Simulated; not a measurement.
Problem. Species: the radon ion Rn18+. Configuration: [Xe] 4f14 (the NIST ground configuration). All-electron calculation, scalar-relativistic Kohn-Sham, PBEsol, spin-polarised, spherical densities, finite nucleus; Fermi nuclear charge, rms radius 5.6915 fm. Program: a radial shooting solver on a logarithmic mesh with Libxc functionals. Some entries of the table are withheld. Estimate them.

orbital,occ.,eigenvalue (Ry),<1/r> (bohr^-1)
1s,2,-7269.989,109.2
2s,2,-1347.670,25.70
2p,6,-1147.853,22.18
3s,2,-351.7994,9.518
3p,6,-295.2546,8.510
3d,10,-241.0022,(1)
4s,2,-104.8843,4.136
4p,6,-86.29297,3.695
4d,10,-65.85202,(2)
4f,14,-43.55885,2.994
5s,2,(3),1.900
5p,6,-34.78481,1.697
5d,0,-27.72163,1.487
6s,0,-21.62790,1.059

Solution. 
(1) 3d <1/r> (bohr^-1): 7.955
(2) 4d <1/r> (bohr^-1): 3.341
(3) 5s eigenvalue (Ry): -40.82166

The run behind this took 0.25 s (wall time) on one thread (processor not recorded).
